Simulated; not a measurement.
Polarisabilities and homonuclear dispersion coefficients (atomic units). All-electron calculation, scalar-relativistic Kohn-Sham, LDA (Slater exchange, Perdew-Wang correlation), spin-polarised, spherical densities, finite nucleus; open shells are filled with parallel spins first (spin-orbit coupling, left out, can overturn this in heavy ions); Fermi nuclear charge, rms radius of each element as measured or else 0.836 A^(1/3) + 0.57 fm. Program: a radial shooting solver on a logarithmic mesh with Libxc functionals. Response by self-consistent Sternheimer equations with the Hartree and adiabatic LDA kernel, the relativistic mass of each level held fixed and spin-orbit coupling left out. For heavy and open-shell atoms this level of theory can miss by tens of per cent. "Uncoupled" leaves out the induced potential. Quadrupole and octupole values are given only where no p, d or f shell is open.

| species | configuration | alpha1 (bohr^3) | alpha1, uncoupled | C6 | recommended alpha1 |
|---|---|---|---|---|---|
| Si | [Ne] 3s2 3p2 | 41.93 | 62.11 | 343.2 | 37.3 +/- 0.7 |
| O+ | [He] 2s2 2p3 | 2.642 | 3.401 | 5.214 | - |
| Pu+ | [Rn] 5f6 7s1 | 60.44 | 123.9 | - | - |
| Ti | [Ar] 3d2 4s2 | 95.56 | 182.1 | 1075 | 87 +/- 10 |
| Cl3+ | [Ne] 3s2 3p2 | 4.300 | 7.201 | 11.59 | - |
| Os2+ | [Xe] 4f14 5d6 | 11.53 | 17.84 | 74.40 | - |
| Tb | [Xe] 4f9 6s2 | 150.0 | 115.9 | 2260 | 170 +/- 20 |

Recommended values: Schwerdtfeger and Nagle, table of static dipole polarisabilities (2023 update), measured or computed.

Cost: 7 timed runs behind this took 0.26 to 2.4 s of wall time each (median 0.77 s), on one thread (processor not recorded).
